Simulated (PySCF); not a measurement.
Stepwise substitution at one centre (Ge Cl-OCH3). Isolated molecules, 0 K electronic values unless said otherwise. One relaxed conformer stands for each flexible species; it need not be the lowest. Strings in code marks are SMILES.

The S1–T1 gap (TDA) from two functionals at the same geometries (PBE0-D3(BJ)/def2-SVP), both in PySCF: PBE-D3(BJ)/def2-TZVP and B3LYP-D3(BJ)/def2-TZVP. B3LYP has the VWN-RPA correlation part, as in Gaussian. Excitations are Tamm–Dancoff values on a coarser integration grid. The basis has no diffuse functions, so Rydberg states are missing or too high.

| species | B3LYP-D3(BJ)/def2-TZVP (eV) |
|---|---|
| 1 of 4 Cl replaced by OCH3 (`C[O][Ge]([Cl])([Cl])[Cl]`) | 0.30 |
| 2 of 4 Cl replaced by OCH3 (`[Cl][Ge]([O]C)([O]C)[Cl]` (C–O–Ge–Cl torsion 58°, Cl–Ge–O–C torsion 58°)) | 0.33 |
| 3 of 4 Cl replaced by OCH3 (`C[O][Ge]([Cl])([O]C)[O]C`) | 0.37 |

Task: What does PBE-D3(BJ)/def2-TZVP give for each?

Result: 
- 1 of 4 Cl replaced by OCH3 (`C[O][Ge]([Cl])([Cl])[Cl]`): 0.23
- 2 of 4 Cl replaced by OCH3 (`[Cl][Ge]([O]C)([O]C)[Cl]` (C–O–Ge–Cl torsion 58°, Cl–Ge–O–C torsion 58°)): 0.25
- 3 of 4 Cl replaced by OCH3 (`C[O][Ge]([Cl])([O]C)[O]C`): 0.29
Over these rows, drawn at random from the members with no instability flagged (it was tested for open shells, ions and some series alone), PBE minus B3LYP-D3(BJ): mean -0.08 eV, from -0.08 eV to -0.07 eV.
